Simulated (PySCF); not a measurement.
## Inner-shell spinors of the heavy atoms in `[H][Mo-]1234(<-[N]#[O+])(<-[N]#[O+])<-[cH]5[cH]->1[cH]->2[cH-]->3[cH]->45`, C5H6MoN2O2

Geometry:
```
atom   x (Å)   y (Å)   z (Å)
 Mo1   0.019   0.034  -0.871
  C2  -1.280   0.062   1.119
  C3  -0.247   1.036   1.244
  C4   1.000   0.355   1.246
  C5   0.739  -1.040   1.122
  C6  -0.668  -1.217   1.042
  H7  -2.351   0.260   1.094
  H8  -0.391   2.111   1.337
  H9   1.982   0.817   1.341
 H10   1.484  -1.834   1.099
 H11  -1.188  -2.168   0.947
 N12   1.458  -0.085  -1.965
 O13   2.429  -0.151  -2.599
 N14  -0.861   1.174  -1.972
 O15  -1.441   1.954  -2.607
 H16  -0.718  -1.340  -1.512
```

Method: core levels at PBE0/pcSseg-1 (x2c-TZVPall-2c with s functions decontracted on Mo), gas phase, Gaussian nuclear model, structure from PBE0-D3(BJ)/def2-SVP; PySCF integrals, density fitting.

Spinor energies are not binding energies: they lack relaxation and carry the functional's self-interaction error, while the splittings of deep shells compare well with spectra.

Task: List the spinor energies −ε of Mo1 between 25 eV and 9 keV with their spin–orbit splittings (2c X2C, spin–orbit coupling included (SNSO)).

Result: 
| shell | −ε (eV) | splitting (eV) |
| --- | --- | --- |
| 2s | 2827.6 |  |
| 2p1/2 | 2599.0 | 106.36 |
| 2p3/2 | 2492.6 |  |
| 3s | 491.1 |  |
| 3p1/2 | 403.8 | 17.76 |
| 3p3/2 | 386.1 |  |
| 3d3/2 | 231.94 | 3.29 |
| 3d5/2 | 228.66 |  |
| 4s | 70.01 |  |
| 4p1/2 | 44.67 | 2.57 |
| 4p3/2 | 42.11 |  |

Timing: the PySCF run behind this (16 atoms in its input) took 9.1 min (wall time) on one thread of Arm Neoverse V2, with a peak memory of 1.9 GiB. The host was shared, so the time is rough.
